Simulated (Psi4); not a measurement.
Cl3Se, charge +1, singlet, geometry from GFN2-xTB.

Here is a job for Psi4.
```
memory 2 GB

molecule mol {
1 1
Se   -0.171048    0.207352    0.487115
Cl   -1.497105   -1.145492   -0.461723
Cl    0.200067    1.623498   -1.044456
Cl    1.639134   -0.892711    0.531949
}

set {
  basis 6-31g*
  reference rks
}

energy('r2scan')
print_variables()
```

Question: What number of basis functions does R2SCAN/6-31G* (Psi4) give?

Answer: 92

Question: What nuclear repulsion energy does R2SCAN/6-31G* give?

Answer: 572.1384 Eh

Question: What total energy does R2SCAN/6-31G* give?

Answer: -3781.3774 Eh
